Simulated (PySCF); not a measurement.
BH₃N, SMILES B=[NH2+], charge +1. Heavy atoms are numbered as in [BH:1]=[NH2+:2]. Hydrogens are named by the atom that carries them.

Coordinates come from a TPSSh-D3(BJ)/def2-TZVP optimisation. The isomer is the one that the SMILES or the coordinates give; other isomers of the formula were not compared.

Level of theory: r2SCAN/def2-TZVPD (PySCF).

Mulliken values depend strongly on the basis, most of all with diffuse functions as here. Atomic charges (e), one atom of each kind:

```csv
atom,IAO,meta-Löwdin,Mulliken
B1 (BH),0.60,0.53,0.13
N2 (NH2),-0.51,-0.37,-0.07
H on B1,0.14,0.14,0.28
H on N2,0.39,0.35,0.32
```
